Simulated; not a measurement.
The numbers below are computed, except where a source is named.
Neutral palladium, configuration [Kr] 4d10 (the NIST ground configuration). Level of theory: scalar-relativistic Kohn-Sham, LDA (Slater exchange, Perdew-Wang correlation), spin-polarised, spherical densities, point nucleus (a radial shooting solver on a logarithmic mesh with Libxc functionals).

Normalised radial functions P(r) = r R(r), r in bohr:

r              4p       4d
0.001883   0.0022   0.0000
0.002472   0.0035   0.0000
0.003245   0.0057   0.0000
0.004259   0.0092   0.0001
0.005635   0.0151   0.0001
0.007397   0.0243   0.0003
0.009709   0.0388   0.0007
0.01274    0.0609   0.0014
0.01673    0.0936   0.0030
0.02196    0.1401   0.0062
0.02882    0.2016   0.0126
0.03783    0.2750   0.0248
0.04965    0.3476   0.0470
0.06518    0.3925   0.0850
0.08624    0.3658   0.1466
0.1132     0.2241   0.2299
0.1486    -0.0429   0.3253
0.195     -0.3682   0.4012
0.256     -0.5893   0.4047
0.336     -0.5159   0.2819
0.441     -0.0806   0.0162
0.5789     0.5454  -0.3377
0.7598     1.0199  -0.6587
0.9973     1.0917  -0.8254
1.309      0.8139  -0.8037
1.732      0.4324  -0.6506
2.274      0.1688  -0.4622
2.984      0.0456  -0.2911
3.917      0.0078  -0.1604
5.141      0.0007  -0.0746

4p: eigenvalue -51.361 eV, 2 radial nodes at r = 0.143, 0.458 bohr, <r> = 1.04 bohr, 90 % of the charge inside 1.55 bohr. 4d: eigenvalue -4.309 eV, 1 radial node at r = 0.447 bohr, <r> = 1.59 bohr, 90 % of the charge inside 2.67 bohr.

Time and hardware: the run behind this took 0.21 s (wall time) on one thread (processor not recorded).
